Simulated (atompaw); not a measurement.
**Building the PAW (atompaw) potential for zirconium (Zr) (PBE, scalar-relativistic).**

* Element: Zr
* Generator: atompaw 4.2.0.5
* Type: PAW
* Functional: PBE
* Relativity: scalar-relativistic
* Frozen core: [Ar] 3d10
* Valence charge: 12
* Reference configuration: 4s2 4p6 4d2 5s2 5p0
* Partial waves: 4s (bound): rc 1.95 bohr; 5s (bound): rc 2.80 bohr; 4p (bound): rc 1.65 bohr; 5p (bound, empty): rc 2.80 bohr; 4d (bound): rc 2.80 bohr; 4d channel at 0.35 Ry: rc 2.80 bohr
* Local potential: troulliermartins scheme with l = 3 at 0.5 Ry, radius 2.30 bohr
* Core correction: smooth core density matched at 1.50 bohr
* Augmentation charge: sinc compensation charge, radius 2.35 bohr; PAW radius 2.80 bohr; waves and projectors: custom rrkj vanderbiltortho

All-electron outer shells of the reference configuration (PBE, scalar-relativistic, ld1.x):

| shell | level (eV) | outermost node (bohr) | outermost maximum (bohr) |
| --- | --- | --- | --- |
| 3p | -317.66 | 0.18 | 0.40 |
| 3d | -174.71 | – | 0.35 |
| 4s | -54.50 | 0.55 | 1.08 |
| 4p | -32.46 | 0.56 | 1.17 |
| 5s | -4.44 | 1.47 | 3.15 |
| 4d | -3.60 | 0.58 | 1.59 |
| 5p | -1.47 | 1.70 | 4.15 |

Question: Estimate the cutoffs (Ry, on a coarse ladder) from which the occupation-weighted sum of valence levels, in a spherical-Bessel basis at the reference potential, stays within 10 and 1 mRy of its value at 400 Ry.

Answer: 30 Ry and 50 Ry.

Question: What does a ghost test show?

Answer: Ghost state, extra bound levels that the all-electron valence spectrum of the same l lacks: d at -10.2 eV. A true bound ghost makes a file unfit for plane-wave use.

Question: Is the overlap operator S = 1 + Σ q|β⟩⟨β| positive definite (Bessel basis up to 400 Ry)?

Answer: Yes: its lowest eigenvalue is 0.36 (s channel).

Question: Which valence shell sets the plane-wave cutoff?

Answer: 4p: its level needs 30 Ry to come within 1 mRy, against 18 Ry for 4d.

The atompaw run behind this took 4.7 s on one thread (processor not recorded).
